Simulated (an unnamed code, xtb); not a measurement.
One start, two levels: [pentafluorosilicate]− (intended: SMILES F[Si-](F)(F)(F)F), every atom displaced at random, sigma 0.30 A.

```xyz
6

F      1.2253    -1.2341    -0.0735
Si    -0.2006     0.3962    -0.3112
F      0.1628    -0.0423    -1.4586
F      0.7850     0.1200     1.3318
F     -1.5759    -0.8908     0.4669
F     -0.3966     1.6509     0.0445
```
Charge -1, spin multiplicity 1.

With GFN2-xTB in xtb the first stationary point (minimum) lies 273.3 kcal/mol below the start; the intended bonds are there; point group D3h.

Problem. What does B3LYP (VWN5)/def2-TZVPD, restricted in the unnamed code give from the same start?

Solution. The same connectivity: the first stationary point (minimum) lies 267.4 kcal/mol below the start; the intended bonds are there; point group D3h.
Distances (Å): F1–Si2 1.678, Si2–F3 1.635, Si2–F4 1.635, Si2–F5 1.635, Si2–F6 1.678; angles (°): F1–Si2–F3 90.0, F1–Si2–F4 90.0, F1–Si2–F5 90.0, F1–Si2–F6 179.9, F3–Si2–F4 119.9, F3–Si2–F5 120.1, F3–Si2–F6 90.0, F4–Si2–F5 120.0, F4–Si2–F6 90.0, F5–Si2–F6 90.0.  Bonds are judged by distance (1.2 times the sum of covalent radii, 1.32 for bridging hydrogen, 1.5 where pieces are held stiffly; atoms across a flat four-ring of two O, N, S or halogen bridges, and doubly bridged s-block atoms, are not joined).
